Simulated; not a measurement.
## A barrier at the coupled-cluster level

Start structure (C$_{2}$H$_{8}$GaN, singlet), relaxed at PBE0-D4/def2-TZVP:

```
12
angstrom
Ga 0.0715 0.0892 0.0776
N 1.0182 1.2697 1.0959
C 0.9743 -1.5865 -0.4170
H 1.9780 -1.6458 0.0070
C -1.7573 0.6103 -0.4246
H 1.9597 1.1142 1.4139
H 0.6647 2.1579 1.4086
H 0.4022 -2.4501 -0.0686
H 1.0556 -1.6721 -1.5037
H -1.8655 0.6352 -1.5120
H -2.0204 1.5936 -0.0311
H -2.4813 -0.1158 -0.0461
```

The step: C₂H₈GaN ([CH3][Ga]([CH3])[NH2]) → C₂H₅Ga ([CH2][Ga][CH3]) + NH₃ (still joined by a long Ga–N bond); bonds formed: N2–H4; bonds broken: C3–H4; bonds weakened to dative contacts: Ga1–N2. Program: an electronic-structure code. Basis: def2-TZVPP and def2-QZVPP. Cores are frozen in the correlated methods. Filled d shells of the heavier atoms are correlated. The def2 sets are not built for correlating such inner shells, so the correlated values are less sure here. Extrapolation: Hartree–Fock as exp(−7.88 √X), correlation as X^−2.97. Energies below are by CCSD(T) at an estimated basis limit (MP2 extrapolated from triple and quadruple zeta, plus CCSD(T) − MP2 in triple zeta).

Task: What are the electronic barrier and the energy of the step, from the start structure to the end structure? (Judge from chemistry; the value comes from the calculation.)

Result: The calculation gives: Barrier 283.5 kJ/mol; step energy 192.4 kJ/mol (uphill); reverse barrier, their difference, 91.1 kJ/mol. Barrier and step energy count from the start structure, the reverse barrier from the end structure.

The saddle point: One imaginary mode of 1527i cm⁻¹.
```csv
pair,start (Å),saddle (Å),end (Å)
N2–H4,3.26,1.27,1.01
Ga1–N2,1.82,2.06,2.17
C3–H4,1.09,1.52,2.85
```

Zero-point energy (harmonic, PBE0-D4): ZPE is 254.0 kJ/mol at the start and 242.3 kJ/mol at the saddle, so the barrier goes from 283.5 to 271.8 kJ/mol.

No T1 diagnostic of these runs exceeds 0.015. The restricted Hartree–Fock reference is unstable towards an unrestricted one at one or more of these structures.

Labels in which every atom is bracketed show which atoms are joined, not bond orders.

For scale, one of the runs: CCSD(T)/def2-TZVPP, 253 basis functions, launched by `dft run in.yaml --threads 8 --pin off --events-out ev --progress --plain --max-ram 19148MiB`. Time: 120 s of wall clock on 8 CPU threads of an Arm Neoverse V1; the host was shared. Peak host memory: 5.7 GiB.
